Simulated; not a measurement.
Results of a calculation; reference values are marked as such.
Cr III, configuration [Ar] 3d4.

Code: a radial shooting solver on a logarithmic mesh with Libxc functionals. Model: scalar-relativistic Kohn-Sham, BP86, spin-polarised, spherical densities, finite nucleus; open shells are filled with parallel spins first; Fermi nuclear charge, rms radius 3.6452 fm.

Energy parts (hartree):
total: -1050.19417
kinetic: 1060.88363
electron-nucleus: -2489.17090
Hartree: 426.73454
exchange-correlation: -48.64144

Orbitals (lengths in bohr, moments of r in powers of bohr; <r^-3> diverges for s and p1/2):
orbital  occ.  eigenvalue (hartree)  <r^-3>   <1/r>      <r>
1s up       1             -216.9609       -   23.89  0.06354
1s down     1             -216.9616       -   23.89  0.06354
2s up       1             -25.31866       -   5.048   0.2933
2s down     1             -25.26290       -   5.056   0.2929
2p up       3             -21.39832   361.5   4.949   0.2601
2p down     3             -21.35574   362.6   4.956   0.2596
3s up       1              -3.54689       -   1.573   0.8973
3s down     1              -3.40031       -   1.568   0.8993
3p up       3              -2.49270   43.69   1.438   0.9554
3p down     3              -2.34832   43.20   1.431   0.9595
3d up       4              -0.88859   3.485   1.094    1.207
3d down     0              -0.75426   3.328   1.065    1.261
4s up       0              -0.69850       -  0.5021    2.626
4p up       0              -0.49827   4.305  0.4191    3.129

The highest occupied level is 3d up at -24.180 eV. Summed over all electrons, <r^2> = 16.51 bohr^2, which gives a Langevin (diamagnetic) susceptibility term of -13.1 x 10^-6 cm^3/mol. The electron density at the nucleus is 1.152e+04 e/bohr^3 (large components only). The density falls to 0.001 e/bohr^3 at r = 3.08 bohr. Spin moment in Bohr magnetons: 4. For comparison, the ionisation energy in NIST's Atomic Spectra Database is 30.96 eV (measured). In exact Kohn-Sham theory the highest level is minus the ionisation energy, but local and semilocal functionals leave it too shallow, through self-interaction and a potential that decays too fast; potentials with the right tail come closer. The spin density at the nucleus is -1.014 e/bohr^3 (1s -0.011, 2s -1.548, 3s 0.545).

The run behind this took 0.16 s of wall time on one thread (processor not recorded).
